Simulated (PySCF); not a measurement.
All of these have the formula C3H7FOSi. Level of theory: TDDFT CAM-B3LYP/def2-SVPD, vertical, gas phase, core orbitals frozen in the response in PySCF 2.14.0, density-fitted response routines. Geometries: PBE0-D3(BJ)/def2-SVP; one conformer of each isolated species. Triplets are in the Tamm–Dancoff approximation. 'Strongest' means the level of largest summed f among the lowest 10 singlets; it needn't be the same kind of state in each.

Question: Rank by computed HOMO energy, highest first.
A. `F[C@@H]1CCO[SiH2]1`
B. `F[Si@H]1CCCO1`
C. `CO[C@@H]1[SiH2][C@H]1F`
D. `C/C(F)=C\O[SiH3]`
E. `CO[C@@H]1[SiH2][C@@H]1F`
F. `F[C@@H]1C[C@H]1O[SiH3]`

Answer: D (-7.85 eV), E (-8.28 eV), C (-8.51 eV), F (-9.16 eV), A (-9.44 eV), B (-9.76 eV).

```csv
SMILES,HOMO (eV),T1 (eV),strongest (eV),f (strongest),gap (eV),LUMO (eV),S1 mainly
C/C(F)=C\O[SiH3],-7.85,4.03,6.54,0.33,8.70,0.85,H→L (94%)
CO[C@@H]1[SiH2][C@@H]1F,-8.28,4.88,6.24,0.12,9.14,0.86,H→L+1 (71%)
CO[C@@H]1[SiH2][C@H]1F,-8.51,5.01,6.60,0.11,9.30,0.78,H→L (70%)
F[C@@H]1C[C@H]1O[SiH3],-9.16,6.77,8.30,0.03,10.21,1.05,H→L (87%)
F[C@@H]1CCO[SiH2]1,-9.44,6.73,8.47,0.05,10.54,1.10,H→L (89%)
F[Si@H]1CCCO1,-9.76,7.65,8.89,0.08,10.94,1.19,H→L (73%)
```

H and L stand for HOMO and LUMO.

Without π bonds the low states are Rydberg-like; a valence basis with one diffuse set may place them up to an eV too high.

Run times: 6 timed runs behind this (TDDFT CAM-B3LYP/def2-SVPD; inputs of 13 atoms) took 55 s to 2.8 min of wall time each (median 1.8 min), on one thread of various Arm Neoverse processors. The hosts were shared with other jobs, which can slow a run.
